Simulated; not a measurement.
An input meant for the cluster SnF₂⁻ (charge -1, doublet).

```yaml
crystal:
  periodic: [false, false, false]
  atoms:
    - {symbol: Sn, position_ang: [0.273435, -0.217214, -0.846877]}
    - {symbol: F, position_ang: [-1.046980, -1.095259, 0.438314]}
    - {symbol: F, position_ang: [0.773545, 1.312473, 0.408563]}
basis:
  gaussian: {orbitals: def2-SVPD, final_grid: {core_spheres: 8, valence_spheres: 7, degree: 23}}
total_charge: -1
magnetization: {spin_polarized: true, initial_magnetization: 2}
hamiltonian: {xc: {name: PBEsol}, dispersion: d3bj, pseudopotentials: {relativity: none}}
accuracy: high
scf: {omitted_lower_state_checks: [starts]}
```

```sh
$ dft run in.yaml --threads 4 --pin off --events-out ev --progress --plain --max-ram 3916MiB
```

It prints (some lines left out):

```
Error: a molecule whose nuclei and cores have a total charge of 40 cannot have a net charge of -1 together with 2 unpaired electrons
```

**Question.** What is wrong with this run?

**Answer.** The number of unpaired electrons doesn't fit the electron count. The program refused the input.

Cost: the run behind this (3 atoms in its input) lasted 0.05 s of wall time on 4 threads of Arm Neoverse V2. The host was shared, and the program was a development build.
